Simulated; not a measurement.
Computed with an electronic-structure code on PBE0-D4/def2-TZVP structures; ΔE is electronic, products minus reactants. CCSD(T)/CBS adds triple-zeta CCSD(T) − MP2 to the extrapolated MP2 energy (def2 sets, frozen cores). DFT in def2-TZVPP. Elements past krypton have def2 core potentials. For As, In outer-core shells are correlated without core-valence functions, which leaves a few kJ/mol of doubt a bond. Scalar relativity is left out up to krypton. Each species was taken in one conformer, which may not be the lowest.

`C#[C][InH][NH2]` + `N[AsH][SiH3]` → `C#CN[AsH][SiH3]` + `[NH2][InH2]`  (substitution at a C–In bond)

Is it downhill or uphill in electronic energy at CCSD(T)/CBS, and by how much? (Best estimate.)

Computed: Uphill: ΔE = +0.94 eV.

What do these levels give: r2SCAN-D4, r2SCAN0-D4, BHLYP-D4, MP2/def2-TZVPP, MP2/def2-QZVPP, CCSD/CBS(def2)? (Best estimate.)

The program gave: r2SCAN-D4 0.71, r2SCAN0-D4 0.73, BHLYP-D4 0.75, MP2/def2-TZVPP 0.96, MP2/def2-QZVPP 0.96, CCSD/CBS(def2) 0.94 eV.

Largest T1 diagnostic among the species: 0.016.

From PBE to PBE0 (25 % exact exchange), in def2-TZVPP and without D4, ΔE moves by +0.06 eV. Leaving LDA and LC-ωPBE aside and taking each functional with its dispersion term where it has one, the values, not all of them listed here, spread over 0.23 eV, from revPBE-D4 to PBE-QIDH. LDA lies −0.20 eV from PBE without D4.

Wall-clock times of runs on species here (6 to 11 atoms): revPBE-D4/def2-TZVPP single point (4 runs), 1 to 3.2 s each; PBE0-D4/def2-TZVP vibrational analysis (4 runs), 35 s to 5.2 min each. They ran on 2 to 4 threads of AMD EPYC 7R43 or Arm Neoverse V1 (where recorded). Some hosts were shared, so the times are rough. The program was a development build.
